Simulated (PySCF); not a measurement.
PySCF job for Ga(Br)2(NH2) (Br2GaH2N), SMILES [Br][Ga]([NH2])[Br], B3LYP/def2-TZVP. Coordinates come from a r2SCAN-D4/def2-SVP optimisation. The structure was generated by enumeration; whether it is a known compound was not checked. One conformer was computed; it need not be the lowest.

```python
import numpy as np
from pyscf import gto, scf, dft, lo
from pyscf.data import radii
from pyscf.prop.polarizability import rks as pol

mol = gto.M(
    atom='''
    Ga   -0.00000000   -0.00000000   -0.56613010
    Br    0.00000000    1.97017950    0.56968736
    Br    0.00000000   -1.97017950    0.56968737
    N     0.00000000   -0.00000001   -2.35710420
    H     0.00000000   -0.84696693   -2.91417661
    H    -0.00000001    0.84696692   -2.91417661
    ''',
    basis='def2-TZVP',
    charge=0,
    spin=0,
    symmetry=True,
    max_memory=1600,
    verbose=4,
)
mf = dft.RKS(mol, xc='b3lyp').density_fit(auxbasis='def2-universal-jkfit')
mf.grids.level = 3
mf.conv_tol = 1e-10
mf.max_cycle = 100
mf.kernel()
mf.analyze()

# [left out here: the lines that compute and print the populations, bond orders and multipoles]
```

It prints:

```
[...]
MO #102 (A1 #42), energy= 0.969547943469446 occ= 0
MO #103 (B2 #31), energy= 0.973264978609562 occ= 0
MO #104 (B1 #19), energy= 1.01492627644627 occ= 0
MO #105 (B2 #32), energy= 1.07004089050251 occ= 0
MO #106 (A2 #13), energy= 1.08029814439217 occ= 0
MO #107 (A1 #43), energy= 1.17978069972487 occ= 0
MO #108 (A1 #44), energy= 1.26547909901387 occ= 0
MO #109 (B1 #20), energy= 1.34233508823672 occ= 0
MO #110 (A2 #14), energy= 1.34247589837338 occ= 0
MO #111 (A1 #45), energy= 1.3538473945888 occ= 0
MO #112 (B2 #33), energy= 1.35763298586726 occ= 0
MO #113 (B2 #34), energy= 1.3659341954232 occ= 0
MO #114 (B1 #21), energy= 1.40104734691987 occ= 0
MO #115 (A2 #15), energy= 1.41504127434043 occ= 0
MO #116 (A1 #46), energy= 1.43649037325355 occ= 0
MO #117 (B1 #22), energy= 1.44752223949107 occ= 0
MO #118 (B2 #35), energy= 1.48293646077623 occ= 0
MO #119 (A1 #47), energy= 1.49173674308723 occ= 0
MO #120 (A2 #16), energy= 1.52044421783205 occ= 0
MO #121 (B2 #36), energy= 1.5222375226231 occ= 0
MO #122 (B2 #37), energy= 1.52850399325113 occ= 0
MO #123 (B1 #23), energy= 1.52939383931624 occ= 0
MO #124 (A1 #48), energy= 1.53123979401688 occ= 0
MO #125 (A2 #17), energy= 1.54524594006517 occ= 0
MO #126 (A1 #49), energy= 1.58666260826295 occ= 0
MO #127 (B2 #38), energy= 1.59990482579885 occ= 0
MO #128 (A2 #18), energy= 1.60006025248515 occ= 0
MO #129 (A1 #50), energy= 1.60394241791136 occ= 0
MO #130 (B1 #24), energy= 1.60467812391268 occ= 0
MO #131 (B1 #25), energy= 1.64055878828323 occ= 0
MO #132 (A1 #51), energy= 1.64632865298377 occ= 0
MO #133 (B2 #39), energy= 1.65091324471506 occ= 0
MO #134 (B2 #40), energy= 1.68634993229543 occ= 0
MO #135 (B2 #41), energy= 1.71826860510689 occ= 0
MO #136 (A1 #52), energy= 1.72896892109541 occ= 0
MO #137 (B1 #26), energy= 1.79954449571316 occ= 0
MO #138 (A1 #53), energy= 1.81633111041824 occ= 0
MO #139 (A2 #19), energy= 1.83584994994478 occ= 0
MO #140 (A1 #54), energy= 1.88584244326413 occ= 0
MO #141 (B1 #27), energy= 1.90610392128076 occ= 0
MO #142 (A1 #55), energy= 1.92288066803466 occ= 0
MO #143 (B2 #42), energy= 1.94983967637832 occ= 0
MO #144 (A2 #20), energy= 2.04867125401457 occ= 0
MO #145 (B2 #43), energy= 2.10595090791247 occ= 0
MO #146 (B1 #28), energy= 2.16095592344458 occ= 0
MO #147 (A1 #56), energy= 2.27640285248049 occ= 0
MO #148 (A2 #21), energy= 2.33313165332553 occ= 0
MO #149 (B1 #29), energy= 2.34739467895197 occ= 0
MO #150 (A1 #57), energy= 2.35419633204105 occ= 0
MO #151 (A1 #58), energy= 2.38371396622115 occ= 0
MO #152 (B2 #44), energy= 2.40137992670074 occ= 0
MO #153 (A1 #59), energy= 2.52120031169713 occ= 0
MO #154 (B2 #45), energy= 2.55109183027667 occ= 0
MO #155 (B2 #46), energy= 2.63588486667294 occ= 0
MO #156 (A1 #60), energy= 2.81812243364304 occ= 0
MO #157 (A1 #61), energy= 3.15978098325299 occ= 0
MO #158 (B1 #30), energy= 3.20789936388574 occ= 0
MO #159 (B2 #47), energy= 3.28090938306545 occ= 0
MO #160 (B2 #48), energy= 3.83497597468482 occ= 0
MO #161 (A1 #62), energy= 3.86570292479659 occ= 0
MO #162 (B1 #31), energy= 3.97615482970148 occ= 0
MO #163 (A2 #22), energy= 3.98289158402558 occ= 0
MO #164 (B1 #32), energy= 3.99026068809329 occ= 0
MO #165 (A1 #63), energy= 4.00379317240318 occ= 0
MO #166 (B2 #49), energy= 4.00670377683233 occ= 0
MO #167 (A2 #23), energy= 4.06923696029428 occ= 0
MO #168 (B1 #33), energy= 4.07223359426208 occ= 0
MO #169 (B2 #50), energy= 4.15408240053856 occ= 0
MO #170 (A1 #64), energy= 4.15837186774838 occ= 0
MO #171 (A1 #65), energy= 4.19871884954099 occ= 0
MO #172 (A2 #24), energy= 4.24980603087629 occ= 0
MO #173 (B1 #34), energy= 4.2519738621953 occ= 0
MO #174 (A1 #66), energy= 4.36101798715994 occ= 0
MO #175 (B2 #51), energy= 4.44542816743232 occ= 0
MO #176 (B2 #52), energy= 4.47479343217689 occ= 0
MO #177 (A2 #25), energy= 4.59650621771436 occ= 0
MO #178 (A1 #67), energy= 4.75180024705597 occ= 0
MO #179 (B1 #35), energy= 4.77805299550804 occ= 0
MO #180 (A1 #68), energy= 4.9736953435556 occ= 0
MO #181 (B2 #53), energy= 5.04606150384578 occ= 0
MO #182 (B2 #54), energy= 5.24337556516046 occ= 0
MO #183 (A1 #69), energy= 5.47525583782159 occ= 0
MO #184 (A1 #70), energy= 5.67778205895219 occ= 0
MO #185 (B2 #55), energy= 7.39173519519572 occ= 0
MO #186 (A1 #71), energy= 7.48923662689166 occ= 0
MO #187 (A1 #72), energy= 31.7348717804043 occ= 0
 ** Mulliken pop on meta-lowdin orthogonal AOs  **
 ** Mulliken pop  **
pop of  0 Ga 1s           1.99997
pop of  0 Ga 2s           1.99961
pop of  0 Ga 3s           1.99638
pop of  0 Ga 4s           0.88428
pop of  0 Ga 5s           0.01142
pop of  0 Ga 6s           0.00102
pop of  0 Ga 2px          1.99996
pop of  0 Ga 2py          1.99996
pop of  0 Ga 2pz          1.99996
pop of  0 Ga 3px          1.99986
pop of  0 Ga 3py          1.99982
pop of  0 Ga 3pz          1.99984
pop of  0 Ga 4px          0.42300
pop of  0 Ga 4py          0.46527
pop of  0 Ga 4pz          0.51692
pop of  0 Ga 5px          0.00210
pop of  0 Ga 5py          0.01657
pop of  0 Ga 5pz          0.01177
pop of  0 Ga 6px          0.00015
pop of  0 Ga 6py          0.00042
pop of  0 Ga 6pz          0.00029
pop of  0 Ga 3dxy         1.99915
pop of  0 Ga 3dyz         1.99835
pop of  0 Ga 3dz^2        1.99674
pop of  0 Ga 3dxz         1.99923
pop of  0 Ga 3dx2-y2      1.99832
pop of  0 Ga 4dxy         0.00270
pop of  0 Ga 4dyz         0.00261
pop of  0 Ga 4dz^2        0.00263
pop of  0 Ga 4dxz         0.00545
pop of  0 Ga 4dx2-y2      0.00183
pop of  0 Ga 5dxy         0.00221
pop of  0 Ga 5dyz         0.00070
pop of  0 Ga 5dz^2        0.00101
pop of  0 Ga 5dxz         0.00453
pop of  0 Ga 5dx2-y2      0.00101
pop of  0 Ga 6dxy         0.00015
pop of  0 Ga 6dyz         0.00102
pop of  0 Ga 6dz^2        0.00039
pop of  0 Ga 6dxz         0.00055
pop of  0 Ga 6dx2-y2      0.00040
pop of  0 Ga 4f-3         0.00084
pop of  0 Ga 4f-2         0.00042
pop of  0 Ga 4f-1         0.00088
pop of  0 Ga 4f+0         0.00113
pop of  0 Ga 4f+1         0.00075
pop of  0 Ga 4f+2         0.00151
pop of  0 Ga 4f+3         0.00091
pop of  1 Br 1s           1.99997
pop of  1 Br 2s           1.99928
pop of  1 Br 3s           1.99885
pop of  1 Br 4s           1.89117
pop of  1 Br 5s           0.00151
pop of  1 Br 6s           0.00178
pop of  1 Br 2px          1.99998
pop of  1 Br 2py          1.99998
pop of  1 Br 2pz          1.99998
pop of  1 Br 3px          1.99977
pop of  1 Br 3py          1.99971
pop of  1 Br 3pz          1.99975
pop of  1 Br 4px          1.89445
pop of  1 Br 4py          1.60535
pop of  1 Br 4pz          1.83057
pop of  1 Br 5px          0.00117
pop of  1 Br 5py          0.00156
pop of  1 Br 5pz          0.00138
pop of  1 Br 6px          0.00018
pop of  1 Br 6py          0.00029
pop of  1 Br 6pz          0.00024
pop of  1 Br 3dxy         1.99992
pop of  1 Br 3dyz         1.99992
pop of  1 Br 3dz^2        1.99993
pop of  1 Br 3dxz         1.99993
pop of  1 Br 3dx2-y2      1.99992
pop of  1 Br 4dxy         0.00189
pop of  1 Br 4dyz         0.00495
pop of  1 Br 4dz^2        0.00138
pop of  1 Br 4dxz         0.00078
pop of  1 Br 4dx2-y2      0.00345
pop of  1 Br 5dxy         0.00019
pop of  1 Br 5dyz         0.00036
pop of  1 Br 5dz^2        0.00011
pop of  1 Br 5dxz         0.00007
pop of  1 Br 5dx2-y2      0.00022
pop of  1 Br 6dxy         0.00001
pop of  1 Br 6dyz         0.00001
pop of  1 Br 6dz^2        0.00000
pop of  1 Br 6dxz         0.00000
pop of  1 Br 6dx2-y2      0.00001
pop of  1 Br 4f-3         0.00023
pop of  1 Br 4f-2         0.00016
pop of  1 Br 4f-1         0.00025
pop of  1 Br 4f+0         0.00019
pop of  1 Br 4f+1         0.00000
pop of  1 Br 4f+2         0.00044
pop of  1 Br 4f+3         0.00016
pop of  2 Br 1s           1.99997
pop of  2 Br 2s           1.99928
pop of  2 Br 3s           1.99885
pop of  2 Br 4s           1.89117
pop of  2 Br 5s           0.00151
pop of  2 Br 6s           0.00178
pop of  2 Br 2px          1.99998
pop of  2 Br 2py          1.99998
pop of  2 Br 2pz          1.99998
pop of  2 Br 3px          1.99977
pop of  2 Br 3py          1.99971
pop of  2 Br 3pz          1.99975
pop of  2 Br 4px          1.89445
pop of  2 Br 4py          1.60535
pop of  2 Br 4pz          1.83057
pop of  2 Br 5px          0.00117
pop of  2 Br 5py          0.00156
pop of  2 Br 5pz          0.00138
pop of  2 Br 6px          0.00018
pop of  2 Br 6py          0.00029
pop of  2 Br 6pz          0.00024
pop of  2 Br 3dxy         1.99992
pop of  2 Br 3dyz         1.99992
pop of  2 Br 3dz^2        1.99993
pop of  2 Br 3dxz         1.99993
pop of  2 Br 3dx2-y2      1.99992
pop of  2 Br 4dxy         0.00189
pop of  2 Br 4dyz         0.00495
pop of  2 Br 4dz^2        0.00138
pop of  2 Br 4dxz         0.00078
pop of  2 Br 4dx2-y2      0.00345
pop of  2 Br 5dxy         0.00019
pop of  2 Br 5dyz         0.00036
pop of  2 Br 5dz^2        0.00011
pop of  2 Br 5dxz         0.00007
pop of  2 Br 5dx2-y2      0.00022
pop of  2 Br 6dxy         0.00001
pop of  2 Br 6dyz         0.00001
pop of  2 Br 6dz^2        0.00000
pop of  2 Br 6dxz         0.00000
pop of  2 Br 6dx2-y2      0.00001
pop of  2 Br 4f-3         0.00023
pop of  2 Br 4f-2         0.00016
pop of  2 Br 4f-1         0.00025
pop of  2 Br 4f+0         0.00019
pop of  2 Br 4f+1         0.00000
pop of  2 Br 4f+2         0.00044
pop of  2 Br 4f+3         0.00016
pop of  3 N 1s            1.99992
pop of  3 N 2s            1.31969
pop of  3 N 3s            0.00141
pop of  3 N 4s            0.00145
pop of  3 N 5s            0.00010
pop of  3 N 2px           1.73615
pop of  3 N 2py           1.23364
pop of  3 N 2pz           1.32830
pop of  3 N 3px           0.02124
pop of  3 N 3py           0.00120
pop of  3 N 3pz           0.00144
pop of  3 N 4px           0.00070
pop of  3 N 4py           0.00047
pop of  3 N 4pz           0.00044
pop of  3 N 3dxy          0.00002
pop of  3 N 3dyz          0.00124
pop of  3 N 3dz^2         0.00105
pop of  3 N 3dxz          0.00010
pop of  3 N 3dx2-y2       0.00215
pop of  3 N 4dxy          0.00001
pop of  3 N 4dyz          0.00011
pop of  3 N 4dz^2         0.00020
pop of  3 N 4dxz          0.00002
pop of  3 N 4dx2-y2       0.00011
pop of  3 N 4f-3          0.00034
pop of  3 N 4f-2          0.00000
pop of  3 N 4f-1          0.00007
pop of  3 N 4f+0          0.00048
pop of  3 N 4f+1          0.00013
pop of  3 N 4f+2          0.00068
pop of  3 N 4f+3          0.00017
pop of  4 H 1s            0.74359
pop of  4 H 2s            0.00516
pop of  4 H 3s            0.00405
pop of  4 H 2px           0.00149
pop of  4 H 2py           0.00047
pop of  4 H 2pz           0.00030
pop of  5 H 1s            0.74359
pop of  5 H 2s            0.00516
pop of  5 H 3s            0.00405
pop of  5 H 2px           0.00149
pop of  5 H 2py           0.00047
pop of  5 H 2pz           0.00030
 [note: PySCF takes these on meta-Lowdin orbitals]
 ** Mulliken atomic charges  **
charge of    0Ga =      0.64600
charge of    1Br =     -0.24143
charge of    2Br =     -0.24143
charge of    3N =     -0.65302
charge of    4H =      0.24494
charge of    5H =      0.24494
Dipole moment(X, Y, Z, Debye): -0.00000,  0.00000, -2.43537
Mulliken charges [ 0.567  -0.2418 -0.2418 -0.5635  0.2401  0.2401] spin [0. 0. 0. 0. 0. 0.]
lowdin charges [-0.4327  0.1953  0.1953 -0.2855  0.1638  0.1638] spin [0. 0. 0. 0. 0. 0.]
meta_lowdin charges [ 0.646  -0.2414 -0.2414 -0.653   0.2449  0.2449] spin [0. 0. 0. 0. 0. 0.]
IAO charges [ 0.7104 -0.2334 -0.2334 -0.8006  0.2785  0.2785] spin [0. 0. 0. 0. 0. 0.]
bond order Ga1-Br2: Mayer 1.091, Wiberg (Lowdin) 1.835
bond order Ga1-Br3: Mayer 1.091, Wiberg (Lowdin) 1.835
bond order Ga1-N4: Mayer 1.233, Wiberg (Lowdin) 1.558
bond order N4-H5: Mayer 0.915, Wiberg (Lowdin) 0.956
bond order N4-H6: Mayer 0.915, Wiberg (Lowdin) 0.956
dipole / D [-0.      0.     -2.4354] traceless quadrupole (Buckingham) / D A [[-1.5439 -0.      0.    ]
 [-0.     -4.9985 -0.    ]
 [ 0.     -0.      6.5424]]
ESP charges [ 0.5739 -0.1963 -0.1963 -0.9054  0.3621  0.3621]
Isotropic polarizability 73.6984265464
Polarizability anisotropy 34.9444148878
```

The run converged.
